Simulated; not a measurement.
All-electron atom: Am57+ in [Kr] 4d2 (the NIST ground configuration).

All-electron calculation, Dirac Kohn-Sham, PBE, spin-unpolarised, spherical densities, point nucleus; open shells are shared between the two j in proportion to 2j + 1. Program: a radial shooting solver on a logarithmic mesh with Libxc functionals.

Energy parts (eV):
| part | energy |
|---|---|
| total | -761073.03 |
| kinetic | 968729.60 |
| electron-nucleus | -1858929.64 |
| Hartree | 139390.13 |
| exchange-correlation | -10263.12 |

Orbitals (lengths in bohr, moments of r in powers of bohr; r(90%) holds 90 % of the orbital's charge):
orbital	occ.	eigenvalue (eV)	<r^2>	r(90%)	<r>	small-component weight
1s1/2	2	-128550.6	0.0002382	0.0241	0.01299	1.38e-01
2s1/2	2	-26897.52	0.003485	0.0851	0.05367	3.27e-02
2p1/2	2	-26070.96	0.002387	0.0736	0.04329	3.28e-02
2p3/2	4	-21565.69	0.003542	0.0877	0.05391	2.74e-02
3s1/2	2	-9127.968	0.02206	0.204	0.1384	1.16e-02
3p1/2	2	-8765.048	0.01972	0.196	0.1297	1.15e-02
3p3/2	4	-7685.628	0.02535	0.221	0.1477	9.95e-03
3d3/2	4	-7139.752	0.01883	0.196	0.1269	9.78e-03
3d5/2	6	-6922.624	0.02029	0.203	0.1322	9.41e-03
4s1/2	2	-4290.125	0.08757	0.395	0.2785	5.12e-03
4p1/2	2	-4128.293	0.08513	0.393	0.2735	5.03e-03
4p3/2	4	-3767.789	0.1021	0.428	0.3000	4.53e-03
4d3/2	0.8	-3527.430	0.09406	0.418	0.2864	4.36e-03
4d5/2	1.2	-3454.378	0.09858	0.427	0.2935	4.24e-03

The highest occupied level is 4d5/2 at -3454.4 eV. The density falls to 0.001 e/bohr^3 at r = 0.79 bohr. For comparison, the ionisation energy in NIST's Atomic Spectra Database is 3563 eV (theoretical). In exact Kohn-Sham theory the highest level is minus the ionisation energy; the functional's error, spin-orbit coupling or QED terms that a run lacks, the filling of open shells and the uncertainty of a tabulated value can all part the two. Summed over all electrons, <r^2> = 1.356 bohr^2, which gives a Langevin (diamagnetic) susceptibility term of -1.07 x 10^-6 cm^3/mol.

Beside tabulated values, note that spin-unpolarised runs miss the spin-polarisation part of the exchange energy of open shells.

Timing: the calculation behind this needed 0.11 s (wall time) on one thread (processor not recorded).
